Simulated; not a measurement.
Species: C13H8O with the pieces (SMILES) O=C1c2ccccc2-c2ccccc21 (charge 0, multiplicity 1).

All values below come from PBE0-D3(BJ)/def2-SVP. No frequencies were computed at this level.

Input:
```yaml
crystal:
  periodic: [false, false, false]
  atoms:
    - { symbol: O, position_ang: [-0.023752, 2.843868, 1.078877] }
    - { symbol: C, position_ang: [-0.014393, 1.713556, 0.65008] }
    - { symbol: C, position_ang: [-1.182702, 0.855802, 0.315942] }
    - { symbol: C, position_ang: [-2.52969, 1.135588, 0.41062] }
    - { symbol: C, position_ang: [-3.435855, 0.150525, 0.030765] }
    - { symbol: C, position_ang: [-2.991482, -1.077209, -0.429803] }
    - { symbol: C, position_ang: [-1.632385, -1.363189, -0.526875] }
    - { symbol: C, position_ang: [-0.728624, -0.390911, -0.152002] }
    - { symbol: C, position_ang: [0.735121, -0.383714, -0.138584] }
    - { symbol: C, position_ang: [1.655145, -1.34706, -0.496575] }
    - { symbol: C, position_ang: [3.009319, -1.047691, -0.374687] }
    - { symbol: C, position_ang: [3.433061, 0.184461, 0.093473] }
    - { symbol: C, position_ang: [2.510473, 1.16054, 0.456432] }
    - { symbol: C, position_ang: [1.168097, 0.867459, 0.337259] }
    - { symbol: H, position_ang: [-2.863468, 2.096615, 0.771659] }
    - { symbol: H, position_ang: [-4.496012, 0.345006, 0.095577] }
    - { symbol: H, position_ang: [-3.711594, -1.828427, -0.719929] }
    - { symbol: H, position_ang: [-1.300665, -2.325058, -0.888111] }
    - { symbol: H, position_ang: [1.339617, -2.312302, -0.863485] }
    - { symbol: H, position_ang: [3.741949, -1.791839, -0.651328] }
    - { symbol: H, position_ang: [4.489811, 0.389296, 0.177536] }
    - { symbol: H, position_ang: [2.828229, 2.124784, 0.82316] }
basis:
  gaussian: { orbitals: def2-svp }
hamiltonian:
  xc: pbe0
  dispersion: d3bj
relax:
  max_steps: 150
```

Output:

```
Functional definition: PBE0
2772 factors; integrals over basis functions are off by at most 3.8e-4 eV
mean field evaluation 1: about -15618.8586 eV, gradient 6.3e1 eV
mean field evaluation 2: about -15618.4651 eV, gradient 7.1e1 eV
mean field evaluation 4: about -15628.9560 eV, gradient 5.5e0 eV
mean field evaluation 8: about -15629.1442 eV, gradient 2.0e-1 eV
mean field evaluation 16: about -15629.1443 eV, gradient 5.1e-5 eV
mean field -15629.14434038 eV, -574.3604606946 hartree, gradient 5.1e-5 eV, S^2 0.000000; 0 other end points of the search recorded, 0 dependent functions left out
reference -15629.14437315 eV, -574.3604618986 hartree; 47, 47 occupied and 189, 189 virtual orbitals, 2772 factors
relax step   1: F+E_penalty+E_count = -15629.84065179 eV  Δ(F+E_penalty+E_count) = +0.000e0 eV  max|allowed force component| = 4.648e-1 eV/Å  Δτ_max = 0.0000 Å  (30 SCF iters, accepted)
these checks for a lower state are left out or cut short: starts, cluster_reference, orbital_swaps, neighbouring_geometries, increment
2772 factors; integrals over basis functions are off by at most 3.8e-4 eV
mean field -15629.19556330 eV, -574.3623431019 hartree, gradient 1.7e-5 eV, S^2 0.000000; 0 other end points of the search recorded, 0 dependent functions left out
reference -15629.19559642 eV, -574.3623443190 hartree; 47, 47 occupied and 189, 189 virtual orbitals, 2772 factors
relax step   2: F+E_penalty+E_count = -15629.89016162 eV  Δ(F+E_penalty+E_count) = -4.951e-2 eV  max|allowed force component| = 1.793e-1 eV/Å  Δτ_max = 0.0296 Å  (34 SCF iters, accepted)
these checks for a lower state are left out or cut short: starts, cluster_reference, orbital_swaps, neighbouring_geometries, increment
2772 factors; integrals over basis functions are off by at most 3.8e-4 eV
mean field evaluation 32: about -15629.1999 eV, gradient 1.7e-5 eV
mean field -15629.19992879 eV, -574.3625035308 hartree, gradient 1.7e-5 eV, S^2 0.000000; 0 other end points of the search recorded, 0 dependent functions left out
reference -15629.19996202 eV, -574.3625047519 hartree; 47, 47 occupied and 189, 189 virtual orbitals, 2772 factors
relax step   3: F+E_penalty+E_count = -15629.89386751 eV  Δ(F+E_penalty+E_count) = -3.706e-3 eV  max|allowed force component| = 1.341e-1 eV/Å  Δτ_max = 0.0093 Å  (35 SCF iters, accepted)
these checks for a lower state are left out or cut short: starts, cluster_reference, orbital_swaps, neighbouring_geometries, increment
2772 factors; integrals over basis functions are off by at most 3.8e-4 eV
mean field -15629.20007223 eV, -574.3625088021 hartree, gradient 1.5e-5 eV, S^2 0.000000; 0 other end points of the search recorded, 0 dependent functions left out
reference -15629.20010546 eV, -574.3625100233 hartree; 47, 47 occupied and 189, 189 virtual orbitals, 2772 factors
relax step   4: F+E_penalty+E_count = -15629.89395191 eV  Δ(F+E_penalty+E_count) = -8.440e-5 eV  max|allowed force component| = 7.306e-2 eV/Å  Δτ_max = 0.0031 Å  (26 SCF iters, accepted)
these checks for a lower state are left out or cut short: starts, cluster_reference, orbital_swaps, neighbouring_geometries, increment
2772 factors; integrals over basis functions are off by at most 3.8e-4 eV
mean field -15629.20022953 eV, -574.3625145828 hartree, gradient 1.1e-5 eV, S^2 0.000000; 0 other end points of the search recorded, 0 dependent functions left out
reference -15629.20026277 eV, -574.3625158042 hartree; 47, 47 occupied and 189, 189 virtual orbitals, 2772 factors
relax step   5: F+E_penalty+E_count = -15629.89414437 eV  Δ(F+E_penalty+E_count) = -1.925e-4 eV  max|allowed force component| = 1.310e-2 eV/Å  Δτ_max = 0.0050 Å  (27 SCF iters, accepted)
these checks for a lower state are left out or cut short: starts, cluster_reference, orbital_swaps, neighbouring_geometries, increment
2772 factors; integrals over basis functions are off by at most 3.8e-4 eV
mean field -15629.20026002 eV, -574.3625157032 hartree, gradient 7.0e-5 eV, S^2 0.000000; 0 other end points of the search recorded, 0 dependent functions left out
reference -15629.20029326 eV, -574.3625169248 hartree; 47, 47 occupied and 189, 189 virtual orbitals, 2772 factors
relax step   6: F+E_penalty+E_count = -15629.89417802 eV  Δ(F+E_penalty+E_count) = -3.365e-5 eV  max|allowed force component| = 6.868e-3 eV/Å  Δτ_max = 0.0029 Å  (24 SCF iters, accepted)
2772 factors; integrals over basis functions are off by at most 3.8e-4 eV
mean field evaluation 64: about -15629.2003 eV, gradient 5.0e-4 eV
mean field -15629.20026002 eV, -574.3625157032 hartree, gradient 7.0e-5 eV, S^2 0.000000; 1 other end points of the search recorded, 0 dependent functions left out
reference -15629.20029326 eV, -574.3625169248 hartree; 47, 47 occupied and 189, 189 virtual orbitals, 2772 factors
Total energy: -15629.89421126 eV, -574.3880179410 hartree
Atom 0 at    -0.023805     2.840496     1.074584 Å, force     0.000009    -0.002002    -0.000313 eV/Å
Atom 1 at    -0.014339     1.711263     0.647454 Å, force    -0.000047     0.006868     0.000910 eV/Å
Atom 2 at    -1.193174     0.851706     0.313560 Å, force    -0.000975    -0.002657    -0.000376 eV/Å
Atom 3 at    -2.543492     1.143155     0.413923 Å, force    -0.002862    -0.000814    -0.000148 eV/Å
Atom 4 at    -3.461840     0.158128     0.034578 Å, force     0.000356     0.001742     0.000310 eV/Å
Atom 5 at    -3.015098    -1.080087    -0.430623 Å, force     0.001888    -0.001349    -0.000005 eV/Å
Atom 6 at    -1.648435    -1.370747    -0.530541 Å, force    -0.001589     0.000024    -0.000224 eV/Å
Atom 7 at    -0.736128    -0.393745    -0.154253 Å, force    -0.000195     0.000281     0.000004 eV/Å
Atom 8 at     0.742686    -0.386465    -0.140726 Å, force     0.000190     0.000273     0.000117 eV/Å
Atom 9 at     1.671300    -1.354402    -0.500175 Å, force     0.001582     0.000081    -0.000308 eV/Å
Atom 10 at     3.032977    -1.050313    -0.375279 Å, force    -0.001857    -0.001178    -0.000580 eV/Å
Atom 11 at     3.458922     0.192216     0.097859 Å, force    -0.000369     0.001689     0.000436 eV/Å
Atom 12 at     2.524133     1.168109     0.460273 Å, force     0.002878    -0.000748    -0.000164 eV/Å
Atom 13 at     1.178813     0.863383     0.335259 Å, force     0.000987    -0.002712    -0.000228 eV/Å
Atom 14 at    -2.866490     2.120177     0.781160 Å, force     0.001548     0.000021     0.000112 eV/Å
Atom 15 at    -4.534092     0.355517     0.101431 Å, force     0.000199    -0.000629    -0.000311 eV/Å
Atom 16 at    -3.745850    -1.838257    -0.722785 Å, force     0.000019     0.000725     0.000236 eV/Å
Atom 17 at    -1.317241    -2.345222    -0.896759 Å, force    -0.000098     0.000225     0.000043 eV/Å
Atom 18 at     1.356474    -2.332022    -0.872396 Å, force     0.000091     0.000143     0.000266 eV/Å
Atom 19 at     3.776382    -1.801201    -0.654022 Å, force    -0.000030     0.000685     0.000359 eV/Å
Atom 20 at     4.527777     0.400177     0.184212 Å, force    -0.000192    -0.000685    -0.000157 eV/Å
Atom 21 at     2.830719     2.148234     0.833268 Å, force    -0.001533     0.000016     0.000024 eV/Å
Dipole moment:     0.005265    -0.628069    -0.237622 e Å
```

Cost: around 4 core-minutes (rough).
